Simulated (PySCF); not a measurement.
These 3 structures share the formula C5H7F2NOSi. Theory: PBE0-D3(BJ)/def2-SVP geometry optimisation, gas phase in PySCF. Energies are electronic, without zero-point or thermal terms, for one conformer each. No frequencies were run at this level. Point groups hold within 0.08 Å.

Question: Rank from lowest to highest electronic energy at this level (kcal/mol).
A. `[N:1]#[C:2][C:3]([F:4])([F:5])[O:6][C@H:7]1[CH2:8][CH2:9][SiH2:10]1` with C2–C3–O6–C7 179°, C3–O6–C7–C8 -172°, O6–C7–C8–C9 151°, C7–C8–C9–Si10 -26°, C8–C9–Si10–C7 21°, O6–C7–Si10–C9 -136°
B. `[N:1]#[C:2][C@:3]1([CH:4]([F:5])[F:6])[CH2:7][O:8][SiH2:9][CH2:10]1` with C2–C3–C4–F5 -65°, C2–C3–C7–O8 -78°, C3–C7–O8–Si9 -27°, C7–O8–Si9–C10 5°, O8–Si9–C10–C3 18°
C. `[N:1]#[C:2][C@@:3]1([CH:4]([F:5])[F:6])[CH2:7][CH2:8][O:9][SiH2:10]1` with C2–C3–C4–F5 177°, C2–C3–C7–C8 80°, C3–C7–C8–O9 43°, C7–C8–O9–Si10 -30°, C8–O9–Si10–C3 8°

Answer: C (0.0), B (1.8), A (43.8).

As drawn, the lowest has an Si–O bond, which the highest lacks; the highest has a four-membered ring, which the lowest lacks. Neighbours under 2.5 kcal/mol apart (N#C[C@@]1(C(F)F)CCO[SiH2]1 and N#C[C@]1(C(F)F)CO[SiH2]C1) can change places with a better method, another conformer or zero-point energy.

| SMILES | E (Eh) | E rel (kcal/mol) | dipole (D) | point group | A, B, C (MHz) |
| --- | --- | --- | --- | --- | --- |
| N#C[C@@]1(C(F)F)CCO[SiH2]1 | -812.76131 | 0.0 | 2.94 | C1 | 1471, 1056, 871.6 |
| N#C[C@]1(C(F)F)CO[SiH2]C1 | -812.75847 | 1.8 | 3.44 | C1 | 1674, 943.5, 774.6 |
| N#CC(F)(F)O[C@H]1CC[SiH2]1 | -812.69158 | 43.8 | 4.25 | C1 | 2550, 659.9, 616.5 |

Question: How do the relative energies change in single points at KT2/pcSseg-1 (no added dispersion term) on the same geometries?

Answer: 
```
                    SMILES  PBE0-D3(BJ)/def2-SVP (kcal/mol)  KT2/pcSseg-1 (kcal/mol)  shift
N#C[C@@]1(C(F)F)CCO[SiH2]1                              0.0                      0.0    0.0
 N#C[C@]1(C(F)F)CO[SiH2]C1                              1.8                      1.6   -0.2
N#CC(F)(F)O[C@H]1CC[SiH2]1                             43.8                     45.0   +1.2
```

Each column counts from its own lowest isomer. The order is unchanged; the largest shift is 1.2 kcal/mol.

Question: As an exercise, what shares would exp(−E/RT) give at 500 K from these electronic energies alone (no entropy, no degeneracies)?

Answer: RT = 0.994 kcal/mol: N#C[C@@]1(C(F)F)CCO[SiH2]1 85.8 %, N#C[C@]1(C(F)F)CO[SiH2]C1 14.2 %, N#CC(F)(F)O[C@H]1CC[SiH2]1 under 0.1 %.

Wall-clock times with 17 atoms in the input: KT2/pcSseg-1 NMR shielding (3 runs), 40 to 61 s each; PBE0-D3(BJ)/def2-SVP geometry optimisation (3 runs), 2.7 to 3.1 min each. They ran on one thread of Arm Neoverse V1 or Intel Xeon 6975P-C. The times give a sense of scale, and aren't a controlled comparison. The hosts were shared with other jobs.
